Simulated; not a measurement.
La+, 56 electrons, occupied as [Xe] 5d2 (the NIST ground configuration).

Method: scalar-relativistic Kohn-Sham, PBE, spin-polarised, spherical densities, point nucleus; open shells are filled with parallel spins first (spin-orbit coupling, left out, can overturn this in heavy ions); computed with a radial shooting solver on a logarithmic mesh with Libxc functionals.

Energy parts (eV):
| part | energy |
|---|---|
| total | -231108.61 |
| kinetic | 244469.49 |
| electron-nucleus | -559096.59 |
| Hartree | 89044.71 |
| exchange-correlation | -5526.22 |

Orbitals (lengths in bohr, moments of r in powers of bohr):
| orbital | occ. | eigenvalue (eV) | <r^4> | <r> | <1/r> |
|---|---|---|---|---|---|
| 1s up | 1 | -38756.27 | 1.917e-06 | 0.02507 | 62.02 |
| 1s down | 1 | -38756.27 | 1.917e-06 | 0.02507 | 62.02 |
| 2s up | 1 | -6172.594 | 0.0003185 | 0.1074 | 14.28 |
| 2s down | 1 | -6172.541 | 0.0003185 | 0.1074 | 14.28 |
| 2p up | 3 | -5532.397 | 0.0002326 | 0.09425 | 13.55 |
| 2p down | 3 | -5532.358 | 0.0002326 | 0.09425 | 13.55 |
| 3s up | 1 | -1323.077 | 0.01307 | 0.2852 | 5.171 |
| 3s down | 1 | -1323.055 | 0.01307 | 0.2852 | 5.171 |
| 3p up | 3 | -1118.678 | 0.01367 | 0.2832 | 4.901 |
| 3p down | 3 | -1118.653 | 0.01367 | 0.2832 | 4.901 |
| 3d up | 5 | -825.1053 | 0.01146 | 0.2600 | 4.647 |
| 3d down | 5 | -825.0637 | 0.01146 | 0.2600 | 4.647 |
| 4s up | 1 | -270.1065 | 0.3386 | 0.6541 | 2.150 |
| 4s down | 1 | -270.0292 | 0.3387 | 0.6542 | 2.150 |
| 4p up | 3 | -203.6396 | 0.4456 | 0.6930 | 1.984 |
| 4p down | 3 | -203.5719 | 0.4456 | 0.6931 | 1.983 |
| 4d up | 5 | -107.4788 | 0.7613 | 0.7675 | 1.724 |
| 4d down | 5 | -107.4140 | 0.7590 | 0.7674 | 1.724 |
| 4f up | 0 | -8.1481 | 12.37 | 1.209 | 1.126 |
| 4f down | 0 | -7.8418 | 10.20 | 1.174 | 1.144 |
| 5s up | 1 | -42.8909 | 11.26 | 1.568 | 0.8426 |
| 5s down | 1 | -42.2953 | 10.91 | 1.557 | 0.8499 |
| 5p up | 3 | -26.6251 | 21.80 | 1.824 | 0.7154 |
| 5p down | 3 | -25.7734 | 21.01 | 1.806 | 0.7240 |
| 5d up | 2 | -7.6203 | 170.3 | 2.868 | 0.4517 |
| 5d down | 0 | -6.4134 | 170.1 | 2.859 | 0.4549 |
| 6s up | 0 | -7.7943 | 549.7 | 4.136 | 0.3061 |

The highest occupied level is 5d up at -7.620 eV. The configuration is held as typed, so some empty levels lie below it. The density falls to 0.001 e/bohr^3 at r = 4.39 bohr. For comparison, the ionisation energy in NIST's Atomic Spectra Database is 11.185 eV (measured). In exact Kohn-Sham theory the highest level is minus the ionisation energy, but local and semilocal functionals leave it too shallow, through self-interaction and a potential that decays too fast; potentials with the right tail come closer.

Time and hardware: the calculation behind this took 0.34 s (wall time) on one thread (processor not recorded).
